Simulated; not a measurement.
Consider the cleavage of the Si–Ge bond: `C[SiH2][GeH2][F]` + `[AsH3]` → `C[SiH2][AsH2]` + `[F][GeH3]`.

Calculated with an electronic-structure code (gas phase, PBE0-D4/def2-TZVP geometries, no zero-point term in ΔE). CCSD(T)/CBS is the MP2 limit (def2-TZVPP, def2-QZVPP) plus CCSD(T) − MP2 in def2-TZVPP, frozen cores. Functionals use def2-TZVPP. For As, Ge outer-core shells are correlated without core-valence functions, which leaves a few kJ/mol of doubt a bond. Scalar relativity is left out up to krypton. Each species was taken in one conformer, which may not be the lowest.

```tsv
species	BLYP energy (Eh)
`C[SiH2][GeH2][F]`	-2508.77885
`[AsH3]`	-2237.70357
`C[SiH2][AsH2]`	-2567.72638
`[F][GeH3]`	-2178.75923
```

(1) Work out ΔE.

Largest T1 diagnostic among the species: 0.012.

Answers

(1) ΔE = (-2567.72638) + (-2178.75923) − (-2508.77885) − (-2237.70357) = -0.00319 Eh = -8.4 kJ/mol. CCSD(T)/CBS gives -16.4 kJ/mol.

Leaving LDA and LC-ωPBE aside and taking each functional with its dispersion term where it has one, the values, not all of them listed here, spread over 9.0 kJ/mol, from PBE-QIDH to BLYP-D4. From PBE to PBE0 (25 % exact exchange), in def2-TZVPP and without D4, ΔE moves by −3.5 kJ/mol.

Wall-clock times of runs on species here (4 to 11 atoms): BLYP-D4/def2-TZVPP single point (4 runs), 0.3 to 2.7 s each on 2 to 4 threads; CCSD(T)/def2-QZVPP single point, 2.5 min on 2 threads. The processor was Arm Neoverse V2 (where recorded). Some hosts were shared with other jobs. The program was a development build.
